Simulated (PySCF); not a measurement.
Static response to an electric field

Species: (H2Ga-mu-CCH)2, C4H6Ga2.
Structure used (PBE0-D3(BJ)/def2-SVP), in Å, numbered top down from 1:
```xyz
12
C4H6Ga2 angstrom
Ga    -1.054   -0.063   -0.913
H     -1.774    1.299   -1.153
H     -1.295   -1.472   -1.535
C      1.021    0.327   -1.131
C      1.729    0.566   -2.105
Ga     1.102    0.059    0.947
H      1.346    1.465    1.577
H      1.838   -1.294    1.196
C     -0.960   -0.334    1.175
C     -1.746   -0.594    2.080
H      2.346    0.780   -2.962
H     -2.437   -0.822    2.875
```

Level: wB97X-D/def2-SVPD (PySCF), static field, nuclei fixed, core orbitals frozen in the response. The polarisability tensor in these axes (au):

```
x   110.91   6.70 -14.92
y     6.70  85.45  -7.11
z   -14.92  -7.11 117.78
```

**Question.** Diagonalise the tensor; give its mean and Δα, where Δα² is half the sum of the squared differences of the eigenvalues.

**Answer.** Principal values 83.36, 99.08 and 131.70 au; mean 104.71 au = 15.52 Å³ = 17.27 × 10⁻⁴⁰ C²·m²/J; Δα = 42.71 au (41 % of the mean).

**Question.** What is the dipole moment, and where does it point?

**Answer.** (-0.20, -0.03, -0.17) D, 0.26 D in size, pointing from the negative to the positive side. Measured along this direction, the outermost atoms are H7 at the negative end and H3 at the positive end.

**Question.** Give the eigenvalues of the traceless quadrupole moment Θ = ½Σq(3rr − r²1), origin at the centre of nuclear charge.

**Answer.** -14.64, -10.17, 24.82 D·Å. The values depend on the origin, since the dipole doesn't vanish. The electronic extent ⟨r²⟩ about the same centre is 1205 bohr², a root-mean-square distance of 1.91 Å for the 92 electrons.

**Question.** Give the principal axes and the span of the nuclei along them.

**Answer.** Largest value along (-0.61, -0.21, 0.76), where the nuclei span 7.71 Å; middle along (0.77, 0.05, 0.63), 4.16 Å; least along (-0.17, 0.98, 0.13), 2.84 Å. The response follows the extents in order.

**Question.** Find the Langevin capture rate constant for NH4+ (18.034 u) meeting this molecule (191.898 u), k = 2.342 × 10⁻⁹ cm³/s × √(α in Å³ / reduced mass in u).

**Answer.** The reduced mass is 16.49 u, so k = 2.27 × 10⁻⁹ cm³/s.

**Question.** Rayleigh depolarisation ratio (linearly polarised light, static tensor)?

**Answer.** ρ = 3Δα²/(45ᾱ² + 4Δα²) = 5471.8/(493430 + 7295.7) = 0.0109.

Geometry: PBE0-D3(BJ)/def2-SVP, one conformer, isolated molecule. The calculation is non-relativistic, for gallium too.

The run behind these numbers computed excited states and ΔSCF ions as well. Hardware: Arm Neoverse V1, one thread, on a shared host. Cost: 4.4 min (grids of density and orbitals included), 1.2 GiB resident at most.
